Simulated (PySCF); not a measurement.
Ga(F)3(NH3) (F3GaH3N), SMILES N.[F][Ga]([F])[F] (of its parts, which are bonded in the computed structure), neutral, multiplicity 1. Coordinates come from a r2SCAN-D4/def2-SVP optimisation. The structure was generated by enumeration; whether it is a known compound was not checked.

Level of theory: r2SCAN-D4/def2-SVP in PySCF.

Harmonic wavenumbers (cm⁻¹): 109, 109, 135, 182, 182, 217, 416, 637, 637, 650, 731, 731, 1193, 1618, 1618, 3457, 3594, 3594. Rotational constants (GHz): 3.045, 3.045, 2.918; symmetry number 3.

### Question
Work out the zero-point energy and the ideal-gas rigid-rotor harmonic-oscillator thermochemistry at 298.15 K and 1 atm.

### Answer
ZPE = ½ Σ hcν = ½ × 19807 cm⁻¹ = 118.47 kJ/mol. H − E(el) = 140.87 kJ/mol. Entropy in J/(mol K): translation 170.71, rotation 103.32, vibration 78.27, total 352.29. G − E(el) = 35.83 kJ/mol. Cp = 106.36 J/(mol K). Modes under 150 cm⁻¹ make the vibrational entropy uncertain.
